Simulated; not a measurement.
Bonds to the group Y in nanodot Si35H35(Y), monohydride site nearest the centre. All species are isolated molecules in the gas phase. Each species was relaxed from one start; no search for lower structures was made at this level. Strings in code marks are SMILES.

The LUMO from two functionals at the same geometries (PBE-D3(BJ)/def2-SVP), both: PBE-D3(BJ)/def2-SVP and PBE0-D3(BJ)/def2-SVP.

| species | PBE-D3(BJ)/def2-SVP (eV) | PBE0-D3(BJ)/def2-SVP (eV) |
|---|---|---|
| Y = ethyl (nanodot Si35H35(ethyl), monohydride site nearest the centre) | -2.38 | -1.77 |
| Y = vinyl (nanodot Si35H35(vinyl), monohydride site nearest the centre) | -2.39 | -1.77 |
| Y = allyl (nanodot Si35H35(allyl), monohydride site nearest the centre) | -2.39 | -1.78 |
| Y = trifluoromethyl | -2.50 | -1.91 |

Over these rows, drawn at random from the members with no instability flagged (it was tested for open shells, ions and some series alone), PBE minus PBE0-D3(BJ): mean -0.61 eV, from -0.62 eV to -0.59 eV.
